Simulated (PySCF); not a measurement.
In(H)2(Cl)(SH2) (ClH₄InS), SMILES S.[InH2][Cl] (of its parts, which are bonded in the computed structure), neutral, multiplicity 1.

Coordinates come from a B3LYP-D3(BJ)/def2-SVP optimisation. The def2 effective core potentials stand for the cores of In; spin–orbit coupling is left out.

All values below come from PySCF with PBE0/def2-TZVPD.

Gas-phase values at a fixed geometry.

```json
{
 "total_energy": "-1050.70375 hartree",
 "highest_occupied_level": "-7.93 eV",
 "lowest_empty_level": "-1.04 eV",
 "orbital_gap": "6.88 eV",
 "dipole_moment": "0.701 e·Å",
 "quadrupole, principal values (traceless, Buckingham form, about the centre of nuclear charge)": "-8.24, -1.13, 9.37 D·Å",
 "mean_static_polarisability": "80.1 bohr³ (11.86 Å³)",
 "polarisability_principal_values": "72.7, 82.3, 85.2 bohr³"
}
```
